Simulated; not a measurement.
Problem. Th22+, configuration [Xe] 4f14. Method: scalar-relativistic Kohn-Sham, BLYP, spin-polarised, spherical densities, finite nucleus; Fermi nuclear charge, rms radius 5.7848 fm; computed with a radial shooting solver on a logarithmic mesh with Libxc functionals. Some entries of the table are withheld. Estimate them.

orbital  occ.  eigenvalue (hartree)  <1/r> (bohr^-1)
1s          2             -4058.285            117.9
2s          2             -767.9154            27.79
2p          6             -646.1920            23.49
3s          2             -206.1146              (1)
3p          6             -172.0938            9.054
3d         10             -141.5247            8.423
4s          2             -65.09440            4.488
4p          6             -53.90840            3.977
4d         10             -42.29856            3.603
4f         14                   (2)            3.272
5s          2             -27.04804            2.118
5p          6             -23.26706            1.890

Solution. 
(1) 3s <1/r> (bohr^-1): 10.27
(2) 4f eigenvalue (hartree): -29.88519

Run time: the run behind this took 0.27 s on one thread (processor not recorded).
